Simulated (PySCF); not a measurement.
**Frontier levels across methods**

Compound: C₂H₇GeNO.
Numbering: `[CH3:1][GeH2:2][C:3]([NH2:4])=[O:5]` (hydrogens: H6, H7, H8 on C1; H9, H10 on Ge2; H11, H12 on N4)

Geometry (PBE0-D3(BJ)/def2-SVP, Å), atoms numbered from 1 in this order:
```xyz
12
C2H7GeNO angstrom
C     -1.9133    0.1928    0.5573
Ge    -0.5067   -0.2290   -0.7149
C      1.1787   -0.2897    0.3610
N      2.3078    0.2201   -0.1886
O      1.1429   -0.7933    1.4657
H     -2.9111   -0.0094    0.1441
H     -1.8559    1.2492    0.8554
H     -1.7529   -0.4309    1.4486
H     -0.4115    0.8052   -1.8629
H     -0.7084   -1.6240   -1.3363
H      3.1676    0.2015    0.3504
H      2.3022    0.6789   -1.0881
```

Basis pcSseg-1 throughout (PySCF), one geometry. Geometry: PBE0-D3(BJ)/def2-SVP, one conformer, isolated molecule. The calculation is non-relativistic, for germanium too.

Problem. How do the orbital energies, the gap and the dipole change with the method?

Solution. 
```
   method                    kind  HOMO (eV)  LUMO (eV)  gap (eV)  μ (D)  SCF cycles
     BLYP                     GGA      -5.33      -0.73      4.60   2.92          14
     OPBE                     GGA      -5.39      -0.75      4.65   2.91          15
      PBE                     GGA      -5.45      -0.87      4.58   2.92          14
    B97-D                     GGA      -5.48      -0.81      4.67   2.94          14
     BP86                     GGA      -5.58      -0.98      4.60   2.94          14
      KT3                     GGA      -5.59      -0.83      4.76   2.89          14
      LDA                     LDA      -5.63      -1.11      4.53   3.00          15
      KT2                     GGA      -5.64      -0.90      4.74   2.89          14
    B97-2           global hybrid      -6.64       0.06      6.70   3.09          13
    B3LYP           global hybrid      -6.66      -0.11      6.55   3.09          13
     PBE0           global hybrid      -6.91       0.11      7.02   3.11          13
 mPW1PW91           global hybrid      -6.95       0.09      7.05   3.12          13
CAM-B3LYP  range-separated hybrid      -8.27       1.29      9.55   3.19          13
BHandHLYP           global hybrid      -8.30       1.18      9.48   3.30          13
  wB97X-D  range-separated hybrid      -8.79       1.92     10.71   3.20          13
  LC-wPBE  range-separated hybrid      -9.56       2.46     12.02   3.23          13
       HF            Hartree–Fock     -10.53       3.65     14.19   3.56          11
```

The HOMO spans 5.20 eV, from BLYP down to HF, and the gap runs from 4.53 eV (LDA) to 14.19 eV (HF). Over the methods BLYP (0 %), OPBE (0 %), PBE (0 %), B97-D (0 %), BP86 (0 %), KT3 (0 %), LDA (0 %), KT2 (0 %), B97-2 (21 %), B3LYP (20 %), PBE0 (25 %), mPW1PW91 (25 %), BHandHLYP (50 %), HF (100 %), a straight line through the gap against the share of exact exchange rises by 0.96 eV for each 10 % (correlation coefficient 1.000). The dipole ranges from 2.89 D (KT3) to 3.56 D (HF). This basis has no diffuse functions.

Run times: 16 timed runs behind this (inputs of 12 atoms) needed 6.2 to 21 s of wall time each (median 16 s), on one thread of Arm Neoverse V2. Of these: HF/pcSseg-1 NMR shielding, 6.2 s; B3LYP/pcSseg-1 NMR shielding, 12 s; LDA/pcSseg-1 NMR shielding, 14 s; B97-D/pcSseg-1 NMR shielding, 16 s; BLYP/pcSseg-1 NMR shielding, 16 s; LC-wPBE/pcSseg-1 NMR shielding, 21 s. Each time covers all that its run computed. The hosts were shared, so the times are rough.
